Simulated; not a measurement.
Compare A (`C=N[SiH]([SiH3])Cl`) with its isomer B (`[SiH3][Si]1(Cl)CN1`).

Isolated molecules relaxed with PBE0-D4/def2-TZVP; ΔE leaves out vibrations. CBS: MP2 limit from def2 TZ/QZ plus the TZ coupled-cluster correction, frozen cores. DFT in def2-TZVPP. B3LYP here is the variant with VWN-RPA as its local correlation; programs differ in this. One conformer a species, not always the lowest.

**Question.** Which is lower in electronic energy at CCSD(T)/CBS, and by how much? (Best estimate.)

**Answer.** Computed: A, by 12.9 kcal/mol.

**Question.** Give E(B) − E(A) in kcal/mol with r2SCAN-D4, MP2/def2-TZVPP, CCSD/def2-TZVPP, PBE-D4, PBE0-D4, B3LYP-D4, B2PLYP. (Estimate.)

**Answer.** The program gave: r2SCAN-D4 10.7, MP2/def2-TZVPP 11.4, CCSD/def2-TZVPP 14.3, PBE-D4 9.8, PBE0-D4 9.4, B3LYP-D4 15.3, B2PLYP 14.4. None reverses the order clearly.

Largest T1 diagnostic: 0.013.

In def2-TZVPP, CCSD(T) changes the Hartree–Fock value by −7.7 kcal/mol (the triples alone add −0.5 kcal/mol) and MP2 changes it by −10.1 kcal/mol.

Wall-clock times of runs on species here (11 atoms): PBE-D4/def2-TZVPP single point (2 runs), 2.3 to 3 s each; CCSD(T)/def2-TZVPP single point (2 runs), 97 s to 2.7 min each. They ran on 4 threads of Arm Neoverse V1 or Intel Xeon Platinum 8488C. The hosts were shared, and the program was a development build.
